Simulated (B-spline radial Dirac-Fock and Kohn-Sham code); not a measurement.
# Core and valence levels of Ra⁵⁴⁺

System: radium as Ra⁵⁴⁺, [Ar] 3d10 4s2 4p4; nuclear rms radius 5.7211 fm (A = 226).

These are calculated numbers from a radial finite-basis atomic code; the model is Dirac-Fock energy differences between relaxed states, corrected for Breit and QED terms. Electron correlation is not included. Energies are counted from the vacuum level. Subshells whose hole state is unreliable or did not converge are left out.

All terms are in eV, carry their sign (relaxation lowers the binding energy) and add up to the binding energy; ⟨r⟩ is the mean radius of the orbital in the initial state.

```
subshell  −ε (Koopmans)  relaxation    Breit  self-energy  vacuum polarisation  binding energy  ⟨r⟩ (bohr)
       K       107664.9      -61.39  -413.16      -285.77                66.97        106971.6       0.015
      L1        22377.6      -23.51   -51.26       -45.48                10.19         22267.5       0.060
      L2        21635.5      -28.40   -83.35        -3.06                 0.99         21521.7       0.049
      M1         7736.9       -4.93   -11.18       -11.04                 2.44          7712.2       0.154
      M2         7409.1       -5.74   -18.06        -1.03                 0.26          7384.6       0.146
      M4         6163.0       -6.39    -8.40         0.70                -0.11          6148.8       0.140
      M5         6009.7       -5.86    -5.77         0.31                -0.11          5998.3       0.144
      N1         3692.5       -0.59    -3.73        -3.65                 0.81          3685.4       0.310
    N2,3         3383.1       -0.59    -4.04        -0.37                 0.01          3378.2       0.328
```

For the deepest level, K (1s), the Breit terms make up -0.386 % of the binding energy, QED -0.205 % and orbital relaxation -0.057 %.

Spin-orbit splittings: 3d 150.5 eV.

Going to the tabulated ground configuration of the next ion removes an electron from N2,3 (4p), computed at 3378.2 eV. NIST lists 3298 ± 5 eV as the ionisation energy of this species (theoretical), -80.16 eV from the computed value. Where a p, d or f shell is open in either ion the computed value averages over both j values and all terms, while the table refers to the lowest levels; that difference holds spin-orbit splitting (largest in heavy or highly charged ions), term energies where several electrons share open shells, and correlation, and it can reach 10 % or more.
